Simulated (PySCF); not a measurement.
An unknown is described by computed data only.

Elements present: C, Ge, H and N. Monoisotopic mass: 164.0369 u.

| Quantity | Value |
| --- | --- |
| XPS | C1s 291.2 (×4), N1s 403.7 (×2) eV [ΔSCF SCAN, pcX-2 on the ionised atom, pcseg-1 elsewhere, spin-free X2C] |
| Rotational structure | rotational constants A, B, C: 2.489, 1.179, 1.164 GHz [PBE0-D3(BJ)/def2-SVP] |
| NMR, other nuclei | isotropic shieldings of nuclei other than C and H, by class: 209 (2 N), 1291 (1 Ge) ppm [GIAO B3LYP/pcSseg-1 (pcSseg-2 on Ge)] |
| UV, strongest line | among the 15 lowest singlet transitions: S12 at 7.16 eV (173 nm, f = 0.076) [TDDFT CAM-B3LYP/def2-SVPD] |
| 13C NMR | chemical shifts (computed TMS as zero) by class: 42.6 (4 C) ppm [GIAO B3LYP/pcSseg-1 (pcSseg-2 on Ge)] |
| Dipole | 0.72 D [CAM-B3LYP/def2-SVPD] |
| Triplet | lowest triplet excitation (Tamm–Dancoff): 5.19 eV [TDA CAM-B3LYP/def2-SVPD] |

Gas-phase values; electronic properties from PySCF, density fitting. Levels stand in brackets. One conformer (not necessarily the lowest) at the PBE0-D3(BJ)/def2-SVP geometry, without solvent, vibrations or thermal averaging. Relativistic effects, spin–orbit coupling among them, are left out (core-ionisation runs apart) although an element past zinc is present. Each NMR value is the plain mean over a class of atoms that symmetry, rotation or inversion makes alike.

Question: Which formula fits the mass and the elements?

Answer: C4H14GeN2 (calculated 164.0369). No other formula that holds each of these elements comes within 0.0003 u with a fitting electron parity and a possible valence count.

Question: What is the compound? Reason from the data.

Answer: 4 carbons fall into 1 class: carbon bonded to N and 3 H (42.6 ppm, 4 C). The other shieldings belong to: 209 ppm, nitrogen bonded to 2 C and Ge; 1291 ppm, germanium bonded to 2 N and 2 H. The core levels belong to: C1s 291.2 eV, carbon bonded to N and 3 H; N1s 403.7 eV, nitrogen bonded to 2 C and Ge. No core level of Ge was computed. The optimised geometry has point group C2v and is an asymmetric top. Structure: Ge(NMe2)2H2, `[H][Ge]([H])([N](C)C)[N](C)C`. The assignments are read from this structure; whether some other isomer fits the data as well wasn't checked.

Time and hardware: 4 timed runs behind this (inputs of 21 atoms) took 23 to 93 s of wall time each, on 2 threads of AMD EPYC 7B13. Of these: B3LYP/pcSseg-1 Ge:pcSseg-2 NMR shielding, 26 s; TDDFT CAM-B3LYP/def2-SVPD, 58 s; PBE0-D3(BJ)/def2-SVP geometry optimisation, 93 s. Each time covers all that its run computed. The hosts were shared with other jobs, which can slow a run.
